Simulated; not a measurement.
**Redistribution: CHBr2F + CHBr2Cl → CHBrClF + CHBr3**

Species: CHBr2F (dibromofluoromethane) `FC(Br)Br`, singlet; CHBr2Cl (chlorodibromomethane) `ClC(Br)Br`, singlet; CHBrClF (bromochlorofluoromethane) `FC(Cl)Br`, singlet; CHBr3 (bromoform) `BrC(Br)Br`, singlet. The partners trade Br for Cl; both sit on C, so the bond types are kept.

Shapes, held fixed at every level: PBE0-D4/def2-TZVP. Programs: an electronic-structure code. The zero-point and thermal change to 298 K, harmonic and unscaled (PBE0-D4/def2-TZVP), is +0.1 kJ/mol.

```tsv
level	kind	ΔH(298 K) (kJ/mol)	less CCSD(T)/def2-TZVPP	core time (sum over the molecules)
HF/def2-TZVPP	Hartree–Fock	-4.5	+0.2	–
SPW92/def2-TZVPP	LDA	-2.4	+2.3	14 s
r2SCAN-D4/def2-TZVPP	meta-GGA	-2.7	+2.0	61 s
B3LYP-D4/def2-TZVPP	global hybrid	-2.9	+1.8	55 s
r2SCAN0-D4/def2-TZVPP	global hybrid	-3.5	+1.2	69 s
wB97X-V/def2-TZVPP	range-separated hybrid	-3.8	+0.9	93 s
CCSD(T)/def2-SVP	coupled cluster or CI	-6.3	-1.6	78 s
CCSD(T)/def2-TZVPP	coupled cluster or CI	-4.7	0.0	17 min
```

The highest level, CCSD(T)/def2-TZVPP, gives ΔH(298 K) = -4.7 kJ/mol; the levels span -6.3 to -2.4. The column of differences is taken from that level and isn't an error. No measured value is set beside it here. Relativity is left out for Br unless named. Correlated rows may include outer-core shells of Br, which these sets cover unevenly. Core time is wall time times threads, on shared x86 and Arm servers, and rough.

Cost: 32 timed runs behind this (inputs of 5 atoms) took 0.8 s to 2.4 min of wall time each (median 4.9 s), on 2 to 4 threads of Arm Neoverse V1 (where recorded). Of these: B3LYP-D4/def2-TZVPP single point (4 runs), 2.7 to 5.5 s each; PBE0-D4/def2-TZVP vibrational analysis (4 runs), 47 s to 1.9 min each. This isn't a like-for-like benchmark. Some hosts were shared, and the program was a development build.
